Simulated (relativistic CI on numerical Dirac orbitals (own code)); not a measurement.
## Energy levels of P V

These numbers are calculated, not measured: Dirac-Coulomb-Breit CI, orbitals from a KLI potential per configuration, model QED, valence Slater integrals scaled by 0.85, configuration energies shifted to the measured levels that pair with them (semi-empirical) (own radial code, finite nucleus).

CI space (outside the closed core [Ne]): 3s, 3p, 4s, 4p, 5s, 5p, 6s, 6p, 7s, 7p, 8s, 8p, 9s, 3d, 4d, 4f, 5d, 5f, 5g. Levels of other configurations are missing.

The lowest level is 3s 2S_1/2, with 100 % of that term; Hund's rules for 3s give 2S with J = 1/2, in agreement.

```csv
No.,Configuration,Term,J,E (cm⁻¹),%,Next component (%)
1,3s,2S,1/2,0,100,
2,3p,2P°,1/2,88663,100,
3,3p,2P°,3/2,89436,100,
4,3d‡,2D,5/2,205712,100,
5,3d‡,2D,3/2,205715,100,
6,4s,2S,1/2,272959,100,
7,4p,2P°,1/2,304167,100,
8,4p,2P°,3/2,304439,100,
9,4d‡,2D,5/2,345591,100,
10,4d‡,2D,3/2,345594,100,
11,4f‡,2F°,5/2,354374,100,
12,4f‡,2F°,7/2,354378,100,
13,5s,2S,1/2,376645,100,
14,5p,2P°,1/2,391121,100,
15,5p,2P°,3/2,391249,100,
16,5d‡,2D,5/2,410440,100,
17,5d‡,2D,3/2,410442,100,
18,5f‡,2F°,5/2,416126,100,
19,5f‡,2F°,7/2,416128,100,
20,5g‡,2G,7/2,416195,100,
21,5g‡,2G,9/2,416196,100,
22,6s,2S,1/2,427185,100,
23,6p,2P°,1/2,435051,100,
24,6p,2P°,3/2,435121,100,
25,7s,2S,1/2,455603,100,
26,7p,2P°,1/2,460342,100,
27,7p,2P°,3/2,460385,100,
28,8s,2S,1/2,473161,100,
29,8p,2P°,1/2,476235,100,
30,8p,2P°,3/2,476263,100,
31,9s,2S,1/2,484768,100,
```

Energies count from the lowest computed level; ° marks odd parity. ‡ marks configurations that were not tied to measured data.

The mean weight of the leading LS term, summed over parents, in these 31 levels is 100 %, and that of the leading jj configuration (from the same eigenvectors) 100 %.

Configurations whose levels could be paired with our table of measured levels were shifted onto them, all but the ground configuration, by the median error of their levels; single terms can still be off by 1,000 to 2,000 cm⁻¹ or more, and rates follow the energies as ν³ (E1, M1) or ν⁵ (E2). The others borrow a shift and can be off by several thousand cm⁻¹ or more. 18 of the 18 excited levels that our extract of the measured tables holds in this range could be paired (the sources list more); they are missed by 3 cm⁻¹ on average and 11 at most, after the shifts were fitted to these levels, and levels without a partner can miss by more.

Cost: the run behind this took 0.69 s of wall time on one thread of Intel Xeon 6975P-C (Granite Rapids). The host was shared with other jobs, which can slow a run.
